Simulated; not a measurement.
Reactions of `C=C[CH2][GeH2][F]`.

Program: an electronic-structure code. Geometries: PBE0-D4/def2-TZVP. ΔE: electronic, gas phase. CCSD(T)/CBS is the MP2 limit (def2-TZVPP, def2-QZVPP) plus CCSD(T) − MP2 in def2-TZVPP, frozen cores. This one scheme is used for every species. Double bonds are as drawn, so ΔE can hold a change between cis and trans. Elements past krypton have def2 core potentials. For Ge, In outer-core shells are correlated without core-valence functions, which leaves a few kJ/mol of doubt a bond. Scalar relativity is left out up to krypton. One conformer a species, not always the lowest.

**Question.** Order these by ΔE at CCSD(T)/CBS, lowest first. (Best estimate.)
A. `C=C[CH2][GeH2][F]` + `CC#C[SiH2]C` → `C[SiH2][GeH2][F]` + `C=CCC#CC`
B. `C=C[CH2][GeH2][F]` → `C=CCF` + `[GeH2]`
C. `C=C[CH2][GeH2][F]` + `C/N=C\[SiH3]` → `[F][GeH2]/[N]=C/[SiH3]` + `C=CCC`
D. `C=C[CH2][GeH2][F]` + `BOC(C)C` → `B[O][GeH2][F]` + `C=CCC(C)C`
E. `C=C[CH2][GeH2][F]` + `[InH3]` → `[F][GeH2][InH2]` + `C=CC`
F. `C=C[CH2][GeH2][F]` + H₂ → `C=C[CH2][GeH3]` + H–F
G. `C=C[CH2][GeH2][F]` + `CCCC` → `C=C[CH2][GeH3]` + `CCC(C)F`
H. `C=C[CH2][GeH2][F]` → `C[C]1(F)[CH2][GeH2]1`

**Answer.** D (-65.1 kJ/mol), E (-53.7 kJ/mol), C (-38.9 kJ/mol), F (+39.3 kJ/mol), A (+54.3 kJ/mol), G (+121.8 kJ/mol), H (+185.8 kJ/mol), B (+306.3 kJ/mol).

Largest T1 diagnostic: 0.014, for `[InH3]`.

Wall times of runs on species here: CCSD(T)/def2-TZVPP single point (21 runs), 0.1 s to 19 min each. They ran on 2 to 4 threads of various AMD EPYC, Arm Neoverse and Intel Xeon processors (where recorded), plus one NVIDIA H100 GPU for 3 of the runs. Some shared hosts and GPUs; development build.
